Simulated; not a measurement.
Values are calculated unless marked as measured or tabulated.
All-electron atom: At2+ in [Hg] 6p3.

Code: a radial shooting solver on a logarithmic mesh with Libxc functionals. Model: scalar-relativistic Kohn-Sham, SOGGA, spin-polarised, spherical densities, finite nucleus; open shells are filled with parallel spins first (spin-orbit coupling, left out, can overturn this in heavy ions); Fermi nuclear charge, rms radius 5.5391 fm.

Energy parts (eV):
total: -621843.99
kinetic: 709857.22
electron-nucleus: -1556326.17
Hartree: 235616.79
exchange-correlation: -10991.84

Orbitals (lengths in bohr, moments of r in powers of bohr; <r^-3> diverges for s and p1/2; r(max) is where P^2 peaks; r(90%) holds 90 % of the orbital's charge):
1s up: occ. 1; eigenvalue (eV) -95843.87; r(max) 0.009306; r(90%) 0.0281
1s down: occ. 1; eigenvalue (eV) -95843.80; r(max) 0.009306; r(90%) 0.0281
2s up: occ. 1; eigenvalue (eV) -17393.22; r(max) 0.05435; r(90%) 0.100
2s down: occ. 1; eigenvalue (eV) -17393.19; r(max) 0.05435; r(90%) 0.100
2p up: occ. 3; eigenvalue (eV) -14804.55; <r^-3> 34160; r(max) 0.04556; r(90%) 0.0961
2p down: occ. 3; eigenvalue (eV) -14804.50; <r^-3> 34160; r(max) 0.04556; r(90%) 0.0961
3s up: occ. 1; eigenvalue (eV) -4258.071; r(max) 0.1533; r(90%) 0.244
3s down: occ. 1; eigenvalue (eV) -4258.030; r(max) 0.1533; r(90%) 0.244
3p up: occ. 3; eigenvalue (eV) -3523.244; <r^-3> 8033; r(max) 0.1542; r(90%) 0.252
3p down: occ. 3; eigenvalue (eV) -3523.199; <r^-3> 8033; r(max) 0.1542; r(90%) 0.252
3d up: occ. 5; eigenvalue (eV) -2805.858; <r^-3> 952.3; r(max) 0.1257; r(90%) 0.237
3d down: occ. 5; eigenvalue (eV) -2805.816; <r^-3> 952.3; r(max) 0.1257; r(90%) 0.237
4s up: occ. 1; eigenvalue (eV) -1017.027; r(max) 0.3435; r(90%) 0.520
4s down: occ. 1; eigenvalue (eV) -1016.960; r(max) 0.3435; r(90%) 0.520
4p up: occ. 3; eigenvalue (eV) -776.2330; <r^-3> 2018; r(max) 0.3637; r(90%) 0.562
4p down: occ. 3; eigenvalue (eV) -776.1613; <r^-3> 2018; r(max) 0.3637; r(90%) 0.562
4d up: occ. 5; eigenvalue (eV) -507.5634; <r^-3> 213.7; r(max) 0.3685; r(90%) 0.604
4d down: occ. 5; eigenvalue (eV) -507.4833; <r^-3> 213.7; r(max) 0.3685; r(90%) 0.604
4f up: occ. 7; eigenvalue (eV) -213.5637; <r^-3> 45.00; r(max) 0.3274; r(90%) 0.657
4f down: occ. 7; eigenvalue (eV) -213.4749; <r^-3> 45.01; r(max) 0.3274; r(90%) 0.657
5s up: occ. 1; eigenvalue (eV) -205.3470; r(max) 0.7359; r(90%) 1.12
5s down: occ. 1; eigenvalue (eV) -205.1606; r(max) 0.7360; r(90%) 1.12
5p up: occ. 3; eigenvalue (eV) -135.8091; <r^-3> 410.2; r(max) 0.8194; r(90%) 1.28
5p down: occ. 3; eigenvalue (eV) -135.6136; <r^-3> 410.5; r(max) 0.8196; r(90%) 1.28
5d up: occ. 5; eigenvalue (eV) -58.6461; <r^-3> 30.92; r(max) 0.9651; r(90%) 1.67
5d down: occ. 5; eigenvalue (eV) -58.1838; <r^-3> 31.36; r(max) 0.9640; r(90%) 1.65
6s up: occ. 1; eigenvalue (eV) -38.0219; r(max) 1.702; r(90%) 2.70
6s down: occ. 1; eigenvalue (eV) -35.8752; r(max) 1.678; r(90%) 2.68
6p up: occ. 3; eigenvalue (eV) -23.9813; <r^-3> 51.62; r(max) 2.077; r(90%) 3.37
6p down: occ. 0; eigenvalue (eV) -21.4699; <r^-3> 52.53; r(max) 2.055; r(90%) 3.42

The highest occupied level is 6p up at -23.981 eV. Spin moment in Bohr magnetons: 3.

The calculation behind this took 0.29 s on one thread of Arm Neoverse V2. The host was shared with other jobs.
